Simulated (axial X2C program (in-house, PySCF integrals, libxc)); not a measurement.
**What spin–orbit coupling does to BhH**

Computed with an in-house relativistic program for diatomic molecules. Spin-free means the one-electron spin-free X2C Hamiltonian; two-component (2c) means X2C with spin–orbit coupling and atomic mean-field two-electron Coulomb and Gaunt terms, so the difference of the two also holds small scalar two-electron terms. Basis: Bh dyall-cv3z [14s16p12d9f4g], H dyall-v3z [6s2p1d] (cores contracted in-house); Gaussian nuclei, density fitting, unrestricted open shells. Masses: Bh 270 u (mass number), H 1.008 u.

Spin-free state: M_S = 2, Λ = 0 (beyond evenly filled blocks: π+α, π-α, δ+α, δ-α); fragments Bh + H.

```tsv
level	Re (Å)	ωe (cm⁻¹)	De (eV)	μ (D)
PBE0	1.681	2129.5	2.126	-0.89
B3LYP	1.688	2101.0	2.290	-0.86
```

Dipoles are positive if H is the positive end.

Two-component determinant lowest at the distance of the search:

Ω = 2 (⟨Sz⟩ = 1.84, ⟨Lz⟩ = 0.16 at PBE0); fragments Bh + H.

```csv
level,Re (Å),ωe (cm⁻¹),De (eV),μ (D)
PBE0,1.685,2086.2,2.035,-0.60
B3LYP,1.694,2047.9,2.098,-0.61
```

Problem. From the two tables, how do the constants change at the PBE0 level (2c against spin-free)?

Solution. At the PBE0 level Re increases by 0.004 Å and ωe falls by 43.3 cm⁻¹; De changes by -0.091 eV.

Occupations by symmetry block were frozen at the best pattern of an incomplete PBE0 search. De is counted from the lowest determinant-based energies of the atoms at the same level, without counterpoise correction. Density functionals use the spin component along the axis (collinear). The functionals have no current-density term, which raises determinants with orbital currents, atoms included. With several unpaired electrons one determinant need not be a pure state. A state of lower Ω lies just above, and one determinant can place such states too high, so the state shown need not be the lowest. The search has Ω = 0 only 0.12 eV up. Open-shell Ω = 0 determinants with evenly filled partner blocks cannot be reached by this program, so the Ω shown need not be the lowest component. The determinant is spin-polarised beyond a pure state at some levels (its spin-free form has ⟨S²⟩ too high), which makes Re and μ there less reliable.

Run times: 4 timed runs behind this (inputs of 2 atoms) took 9.2 to 16 s of wall time each, on one thread of AMD EPYC 9R45 (Zen 5). The hosts were shared with other jobs, which can slow a run.
